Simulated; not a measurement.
Abridged output of a molecular run:

```
Functional definition: HF
1760 factors; integrals over basis functions are off by at most 1.1e-3 eV
mean field evaluation 1: about -20206.0540 eV, gradient 4.7e1 eV
mean field evaluation 2: about -20206.2745 eV, gradient 4.7e1 eV
mean field evaluation 4: about -20210.7580 eV, gradient 3.6e0 eV
mean field evaluation 8: about -20210.8257 eV, gradient 3.3e-1 eV
mean field evaluation 16: about -20210.8261 eV, gradient 9.2e-7 eV
mean field -20210.82605542 eV, -742.7341581467 hartree, gradient 9.2e-7 eV, S^2 0.000000; 0 other end points of the search recorded, 0 dependent functions left out
12 core orbitals not correlated: weight in the atoms' cores, before any rotation towards them, 1.000 or more for the frozen orbitals, at most 0.000 for the correlated occupied ones
reference -20210.82605542 eV, -742.7341581467 hartree; 21, 21 occupied and 236, 236 virtual orbitals, 1760 factors
second order -30.77257735 eV of doubles, -0.00000000 eV of singles
cycle   1  -30.67869061 eV  change    9.4e-2 eV  update   1.3e-1
cycle   2  -31.38367842 eV  change   -7.0e-1 eV  update   3.8e-2
cycle   3  -31.55498758 eV  change   -1.7e-1 eV  update   2.1e-2
cycle   4  -31.54142289 eV  change    1.4e-2 eV  update   4.6e-3
cycle   5  -31.53597249 eV  change    5.5e-3 eV  update   1.8e-3
cycle   6  -31.53679499 eV  change   -8.2e-4 eV  update   5.5e-4
cycle   7  -31.53681302 eV  change   -1.8e-5 eV  update   2.1e-4
cycle   8  -31.53667294 eV  change    1.4e-4 eV  update   6.9e-5
cycle   9  -31.53667253 eV  change    4.1e-7 eV  update   2.6e-5
perturbative correction -0.97318616 eV, -0.0357639316 hartree
Total energy: -20243.33591410 eV, -743.9288734173 hartree
```

Its atoms:

```xyz
11

F     0.057   -2.540   -1.574
Si   -0.343   -1.037   -1.174
C     0.544   -0.598    0.400
Sn    0.100    1.383    1.046
F    -1.121    1.986   -0.329
H    -1.811   -1.012   -0.985
H     0.082   -0.161   -2.289
H     1.624   -0.676    0.253
H     0.256   -1.290    1.196
H     1.409    2.469    0.965
H    -0.797    1.476    2.490
```

(1) Which basis set was used?
A. cc-pV(D+d)Z
B. def2-QZVPP
C. def2-TZVPP
D. def2-SVPD

(2) Write the keys of the input that set method, charge and spin (a neutral closed shell needs none for the last two).

## Answers

(1) C. It gives 269 functions.

(2) 
```yaml
correlation: {method: ccsd_t}
```

Wall time of a run on this molecule (11 atoms): CCSD(T)/def2-TZVPP single point, 4.4 s. It ran on one NVIDIA H100 GPU, with 2 threads of AMD EPYC 7R13. The host and GPU were shared, so the time is rough. The program was a development build.
